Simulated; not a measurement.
All-electron atom: S in [He] 2s2 2p5 3s2 3p4 3d1 (not the ground configuration).

Method: Dirac Kohn-Sham, PBEsol, spin-unpolarised, spherical densities, point nucleus; open shells fill j = l - 1/2 first; computed with a radial shooting solver on a logarithmic mesh with Libxc functionals.

Energy parts (eV):
part                      energy
total                 -10670.268
kinetic                10717.894
electron-nucleus      -25204.357
Hartree                 4459.884
exchange-correlation    -643.688

Orbitals (lengths in bohr, moments of r in powers of bohr; r(90%) holds 90 % of the orbital's charge):
| orbital | occ. | eigenvalue (eV) | <r^4> | r(90%) |
|---|---|---|---|---|
| 1s1/2 | 2 | -2444.031 | 0.0004127 | 0.173 |
| 2s1/2 | 2 | -239.2750 | 0.1221 | 0.732 |
| 2p1/2 | 2 | -187.1009 | 0.1081 | 0.706 |
| 2p3/2 | 3 | -185.7540 | 0.1099 | 0.709 |
| 3s1/2 | 2 | -25.5465 | 12.75 | 2.33 |
| 3p1/2 | 2 | -14.2017 | 24.24 | 2.73 |
| 3p3/2 | 2 | -14.0819 | 24.63 | 2.74 |
| 4s1/2 | 0 | -2.2396 | 2687 | 8.99 |
| 4p1/2 | 0 | -1.1209 | 9980 | 12.4 |
| 4p3/2 | 0 | -1.1171 | 10060 | 12.5 |
| 3d3/2 | 1 | -0.5724 | 11980 | 13.1 |
| 3d5/2 | 0 | -0.5713 | 12050 | 13.1 |

The highest occupied level is 3d3/2 at -0.572 eV. The configuration is held as typed, so some empty levels lie below it. Summed over all electrons, <r^2> = 94.21 bohr^2, which gives a Langevin (diamagnetic) susceptibility term of -74.6 x 10^-6 cm^3/mol. The density falls to 0.001 e/bohr^3 at r = 3.90 bohr.

The calculation behind this needed 0.11 s (wall time) on one thread (processor not recorded).
